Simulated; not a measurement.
`COB(O)Br` + `[CH3][SnH2][SiH3]` → `[CH3][SnH]([CH3])[SiH3]` + `OB(O)Br`  (formal exchange of groups at a C–O bond)

Gas-phase electronic energies from the program, PBE0-D4/def2-TZVP geometries. CCSD(T)/CBS adds triple-zeta CCSD(T) − MP2 to the extrapolated MP2 energy (def2 sets, frozen cores). def2 core potentials past Kr. For Br, Sn outer-core shells are correlated without core-valence functions, which leaves a few kJ/mol of doubt a bond. Scalar relativity is left out up to krypton. Each species was taken in one conformer, which may not be the lowest.

```tsv
species	MP2/def2-QZVPP energy (Eh)
`COB(O)Br`	-2788.71151
`[CH3][SnH2][SiH3]`	-545.71550
`[CH3][SnH]([CH3])[SiH3]`	-584.96313
`OB(O)Br`	-2749.49772
```

**Question.** Work out ΔE.

**Answer.** ΔE = (-584.96313) + (-2749.49772) − (-2788.71151) − (-545.71550) = -0.03384 Eh = -21.2 kcal/mol. CCSD(T)/CBS gives -19.6 kcal/mol.

Largest T1 diagnostic among the species: 0.012.

In def2-TZVPP, CCSD(T) changes the Hartree–Fock value by −3.7 kcal/mol (the triples alone add −0.3 kcal/mol) and MP2 changes it by −5.7 kcal/mol.

Wall-clock times of runs on species here: PBE0-D4/def2-TZVP vibrational analysis (3 runs), 32 s to 2.1 min each. They ran on 2 to 4 threads of Arm Neoverse V1 (where recorded). Some shared hosts; development build.
